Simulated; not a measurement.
Relaxation of C3H8Si (intended: SMILES C/C=C\[SiH3]; force-field geometry of the drawing). Method: PBE0/def2-TZVP, restricted.

Input:
```yaml
crystal:
  periodic: [false, false, false]
  atoms:
    - { symbol: C, position_ang: [1.2662, -1.0031, -0.0014] }
    - { symbol: C, position_ang: [1.0875, 0.4606, -0.2841] }
    - { symbol: C, position_ang: [-0.0963, 1.0897, -0.2168] }
    - { symbol: Si, position_ang: [-1.6932, 0.2585, 0.2336] }
    - { symbol: H, position_ang: [2.3343, -1.2791, -0.1246] }
    - { symbol: H, position_ang: [0.9592, -1.2307, 1.0411] }
    - { symbol: H, position_ang: [0.6603, -1.6055, -0.7105] }
    - { symbol: H, position_ang: [1.9653, 1.0388, -0.5577] }
    - { symbol: H, position_ang: [-0.1376, 2.1516, -0.437] }
    - { symbol: H, position_ang: [-1.9793, -0.8113, -0.7337] }
    - { symbol: H, position_ang: [-2.7825, 1.2458, 0.2082] }
    - { symbol: H, position_ang: [-1.5839, -0.3155, 1.5829] }
basis:
  gaussian: { orbitals: def2-TZVP }
hamiltonian:
  xc: pbe0
magnetization:
  spin_polarized: false
relax:
  f_tol: 0.004
  max_steps: 150
  escape_saddle: false
```

Output:

```
[...]
integrals: 0.09 GiB planned
1160 factors; their error is unknown
mean field: 0.83 GiB planned
mean field evaluation 1: about -11104.7508 eV, gradient 5.6e1 eV
mean field evaluation 2: about -11101.2594 eV, gradient 6.4e1 eV
mean field evaluation 4: about -11112.2255 eV, gradient 3.7e0 eV
mean field evaluation 8: about -11112.2558 eV, gradient 4.2e-2 eV
mean field evaluation 16: about -11112.2793 eV, gradient 6.1e-5 eV
mean field -11112.27931683 eV, -408.3687327199 hartree, gradient 6.1e-5 eV, S^2 0.000000; 0 other end points of the search recorded, 0 dependent functions left out
the calculation of the forces begins
reference -11112.27934972 eV, -408.3687339286 hartree; 20, 20 occupied and 158, 158 virtual orbitals, 1160 factors
relax step   1: F+E_penalty+E_count = -11112.27931683 eV  Δ(F+E_penalty+E_count) = +0.000e0 eV  max|allowed force component| = 7.084e-1 eV/Å  Δτ_max = 0.0000 Å  (26 SCF iters, accepted)
these checks for a lower state are left out or cut short: starts, cluster_reference, orbital_swaps, neighbouring_geometries, increment
integrals: 0.09 GiB planned
1160 factors; their error is unknown
mean field: 0.83 GiB planned
mean field -11112.32458795 eV, -408.3703964031 hartree, gradient 7.9e-6 eV, S^2 0.000000; 0 other end points of the search recorded, 0 dependent functions left out
the calculation of the forces begins
reference -11112.32462090 eV, -408.3703976141 hartree; 20, 20 occupied and 158, 158 virtual orbitals, 1160 factors
relax step   2: F+E_penalty+E_count = -11112.32458795 eV  Δ(F+E_penalty+E_count) = -4.527e-2 eV  max|allowed force component| = 1.846e-1 eV/Å  Δτ_max = 0.0466 Å  (31 SCF iters, accepted)
these checks for a lower state are left out or cut short: starts, cluster_reference, orbital_swaps, neighbouring_geometries, increment
integrals: 0.09 GiB planned
1160 factors; their error is unknown
mean field: 0.83 GiB planned
mean field -11112.32757474 eV, -408.3705061655 hartree, gradient 7.9e-6 eV, S^2 0.000000; 0 other end points of the search recorded, 0 dependent functions left out
the calculation of the forces begins
reference -11112.32760772 eV, -408.3705073776 hartree; 20, 20 occupied and 158, 158 virtual orbitals, 1160 factors
relax step   3: F+E_penalty+E_count = -11112.32757474 eV  Δ(F+E_penalty+E_count) = -2.987e-3 eV  max|allowed force component| = 2.244e-2 eV/Å  Δτ_max = 0.0120 Å  (32 SCF iters, accepted)
these checks for a lower state are left out or cut short: starts, cluster_reference, orbital_swaps, neighbouring_geometries, increment
integrals: 0.09 GiB planned
1160 factors; their error is unknown
mean field: 0.83 GiB planned
mean field evaluation 32: about -11112.3049 eV, gradient 3.2e-4 eV
mean field -11112.32768682 eV, -408.3705102843 hartree, gradient 7.9e-6 eV, S^2 0.000000; 0 other end points of the search recorded, 0 dependent functions left out
the calculation of the forces begins
reference -11112.32771982 eV, -408.3705114973 hartree; 20, 20 occupied and 158, 158 virtual orbitals, 1160 factors
relax step   4: F+E_penalty+E_count = -11112.32768682 eV  Δ(F+E_penalty+E_count) = -1.121e-4 eV  max|allowed force component| = 8.523e-3 eV/Å  Δτ_max = 0.0051 Å  (32 SCF iters, accepted)
these checks for a lower state are left out or cut short: starts, cluster_reference, orbital_swaps, neighbouring_geometries, increment
integrals: 0.09 GiB planned
1160 factors; their error is unknown
mean field: 0.83 GiB planned
mean field -11112.32772436 eV, -408.3705116641 hartree, gradient 7.9e-6 eV, S^2 0.000000; 0 other end points of the search recorded, 0 dependent functions left out
the calculation of the forces begins
reference -11112.32775739 eV, -408.3705128778 hartree; 20, 20 occupied and 158, 158 virtual orbitals, 1160 factors
relax step   5: F+E_penalty+E_count = -11112.32772436 eV  Δ(F+E_penalty+E_count) = -3.755e-5 eV  max|allowed force component| = 7.336e-3 eV/Å  Δτ_max = 0.0050 Å  (32 SCF iters, accepted)
these checks for a lower state are left out or cut short: starts, cluster_reference, orbital_swaps, neighbouring_geometries, increment
integrals: 0.09 GiB planned
1160 factors; their error is unknown
mean field: 0.83 GiB planned
mean field -11112.32773205 eV, -408.3705119466 hartree, gradient 7.9e-6 eV, S^2 0.000000; 0 other end points of the search recorded, 0 dependent functions left out
the calculation of the forces begins
reference -11112.32776508 eV, -408.3705131605 hartree; 20, 20 occupied and 158, 158 virtual orbitals, 1160 factors
relax step   6: F+E_penalty+E_count = -11112.32773205 eV  Δ(F+E_penalty+E_count) = -7.687e-6 eV  max|allowed force component| = 5.430e-3 eV/Å  Δτ_max = 0.0017 Å  (32 SCF iters, accepted)
these checks for a lower state are left out or cut short: starts, cluster_reference, orbital_swaps, neighbouring_geometries, increment
integrals: 0.09 GiB planned
1160 factors; their error is unknown
mean field: 0.83 GiB planned
mean field -11112.32773312 eV, -408.3705119859 hartree, gradient 7.9e-6 eV, S^2 0.000000; 0 other end points of the search recorded, 0 dependent functions left out
the calculation of the forces begins
reference -11112.32776615 eV, -408.3705131998 hartree; 20, 20 occupied and 158, 158 virtual orbitals, 1160 factors
relax step   7: F+E_penalty+E_count = -11112.32773312 eV  Δ(F+E_penalty+E_count) = -1.069e-6 eV  max|allowed force component| = 1.262e-3 eV/Å  Δτ_max = 0.0007 Å  (32 SCF iters, accepted)
integrals: 0.09 GiB planned
1160 factors; their error is unknown
mean field: 0.83 GiB planned
mean field evaluation 64: about -11112.3277 eV, gradient 7.8e-6 eV
mean field -11112.32773312 eV, -408.3705119859 hartree, gradient 7.9e-6 eV, S^2 0.000000; 1 other end points of the search recorded, 0 dependent functions left out
the calculation of the forces begins
reference -11112.32776615 eV, -408.3705131998 hartree; 20, 20 occupied and 158, 158 virtual orbitals, 1160 factors
Total energy: -11112.32776615 eV, -408.3705131998 hartree
Atom 0 at     1.296446    -0.991856    -0.008817 Å, force    -0.000424     0.001102     0.000139 eV/Å
Atom 1 at     1.082675     0.464580    -0.284303 Å, force     0.001262     0.000376     0.000008 eV/Å
Atom 2 at    -0.092924     1.092287    -0.218021 Å, force     0.000184    -0.000524    -0.000093 eV/Å
Atom 3 at    -1.702181     0.269798     0.232610 Å, force     0.000072    -0.000291     0.000324 eV/Å
Atom 4 at     2.341901    -1.277465    -0.126114 Å, force     0.000048     0.000582    -0.000146 eV/Å
Atom 5 at     0.992548    -1.250531     1.010436 Å, force    -0.000299    -0.001051    -0.000133 eV/Å
Atom 6 at     0.702904    -1.614091    -0.686052 Å, force    -0.000553    -0.000769     0.000238 eV/Å
Atom 7 at     1.967319     1.037767    -0.558000 Å, force    -0.000070     0.000283     0.000017 eV/Å
Atom 8 at    -0.108014     2.156286    -0.443149 Å, force    -0.000036     0.000011    -0.000305 eV/Å
Atom 9 at    -2.037666    -0.825903    -0.719705 Å, force     0.000100     0.000098     0.000091 eV/Å
Atom 10 at    -2.800822     1.270482     0.206604 Å, force    -0.000229     0.000249    -0.000072 eV/Å
Atom 11 at    -1.642185    -0.331554     1.594511 Å, force    -0.000057    -0.000065    -0.000069 eV/Å
Dipole moment:     0.229642    -0.023731    -0.034091 e Å
```

Vibrations at the relaxed geometry, end of the output:

```
Atom 4 at     2.341901    -1.277465    -0.126114 Å, force     0.000050     0.000582    -0.000147 eV/Å
Atom 5 at     0.992548    -1.250530     1.010436 Å, force    -0.000299    -0.001050    -0.000134 eV/Å
Atom 6 at     0.702904    -1.614091    -0.686052 Å, force    -0.000554    -0.000770     0.000237 eV/Å
Atom 7 at     1.967319     1.037767    -0.558000 Å, force    -0.000070     0.000282     0.000017 eV/Å
Atom 8 at    -0.108014     2.156286    -0.443149 Å, force    -0.000035     0.000012    -0.000305 eV/Å
Atom 9 at    -2.037666    -0.825903    -0.719705 Å, force     0.000100     0.000098     0.000091 eV/Å
Atom 10 at    -2.800822     1.270482     0.206604 Å, force    -0.000229     0.000249    -0.000072 eV/Å
Atom 11 at    -1.642185    -0.331554     1.594512 Å, force    -0.000057    -0.000065    -0.000069 eV/Å
Dipole moment:     0.229642    -0.023731    -0.034091 e Å
Vibrations: -165.04 54.81 159.58 322.23 477.08 615.64 626.42 715.00 757.97 928.26 942.53 948.07 970.75 988.67 1063.18 1064.87 1225.70 1371.68 1405.56 1476.82 1480.15 1679.62 2204.53 2208.50 2230.23 3041.00 3096.81 3126.64 3144.68 3161.44 cm⁻¹, zero-point energy 2.571955 eV
```

Outcome: the intended bonds are there; first-order saddle, 165i cm⁻¹. The symmetry of the start probably held the run here. Following the imaginary mode down leads 1.39 kcal/mol lower, to a not proven a minimum (small imaginary modes left: 12i cm⁻¹) (same bonds; C1). Bonds are judged by distance (1.2 times the sum of covalent radii, 1.32 for bridging hydrogen, 1.5 where pieces are held stiffly; atoms across a flat four-ring of two O, N, S or halogen bridges, and doubly bridged s-block atoms, are not joined).
